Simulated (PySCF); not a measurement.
The vertical singlet excitations below were computed for one of the candidates. Method: TDDFT PBE0/def2-SVPD, vertical, gas phase, core orbitals frozen in the response (PySCF 2.14.0, density-fitted response routines). Geometries: GFN2-xTB, one conformer each.

| state | λ (nm) | f |
| --- | --- | --- |
| S1 | 144.6 | 0.059 |
| S2 | 144.3 | 0.0006 |
| S3 | 139.5 | 0.027 |
| S4 | 137.2 | 0.010 |
| S5 | 136.9 | 0.0043 |
| S6 | 136.2 | 0.029 |
| S7 | 132.6 | 0.017 |
| S8 | 132.2 | 0.126 |

Question: Which structure fits?
A. `FC(F)(F)OC[SiH3]`
B. `[SiH3]/C(OC=C)=C\C`
C. `C#C[Si@@H]1C=C(C)[SiH2]O1`

Answer: A. Its S1, at 8.57 eV, is the highest among the candidates; the nearest of the others has S1 at 5.91 eV. S1 is HOMO→LUMO (98%). Löwdin shares by element: HOMO carbon 36% or more, silicon 24%, oxygen 16%, hydrogen 5% or more (atoms not listed hold the other 20%); LUMO silicon 36%, hydrogen 19% or more, carbon 14% or more (atoms not listed hold the other 32%). At the same level the other candidates give, for their lowest levels:
- `C#C[Si@@H]1C=C(C)[SiH2]O1`: 210 nm (f 0.004); 204 nm (f 0.013); 199 nm (f 0.002); 196 nm (f 0.016); 195 nm (f 0.007); T1 4.17 eV; HOMO -7.81, LUMO -0.67 eV
- `C=CO/C([SiH3])=C/C`: 229 nm (f 0.231); 207 nm (f 0.017); 201 nm (f 0.019); 198 nm (f 0.033); 194 nm (f 0.017); T1 3.77 eV; HOMO -6.42, LUMO -0.25 eV

The values belong to the conformer `[F:1][C:2]([F:3])([F:4])[O:5][CH2:6][SiH3:7]`: F1–C2–O5–C6 -60°, C2–O5–C6–Si7 180°.
Triplets come from the Tamm–Dancoff approximation.

Without π bonds the low states are Rydberg-like; a valence basis with one diffuse set may place them up to an eV too high.

Cost: 3 timed runs behind this (TDDFT PBE0/def2-SVPD; inputs of 12 to 17 atoms) took 41 to 57 s of wall time each, on one thread of various Arm Neoverse processors. The hosts were shared, so the times are rough.
